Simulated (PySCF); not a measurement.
Computed with PBE0-D4/def2-TZVP run with PySCF. Isolated molecules, 0 K electronic values unless said otherwise. One relaxed conformer stands for a flexible species; it need not be the lowest. Excitations are Tamm–Dancoff values on a coarser integration grid. The basis has no diffuse functions, so Rydberg states are missing or too high.

Reference species (SMILES): `C1=CNC1` (neutral, multiplicity 1).

```yaml
HOMO–LUMO gap: 6.88 eV
T1 excitation (TDA): 3.92 eV
```

Changed species: `C#CCN`.

Task: Give the shifts of the HOMO–LUMO gap and T1 excitation (TDA).

Result: the HOMO–LUMO gap goes up by 1.07 eV, to 7.95 eV; the T1 excitation (TDA) goes up by 1.39 eV, to 5.31 eV.
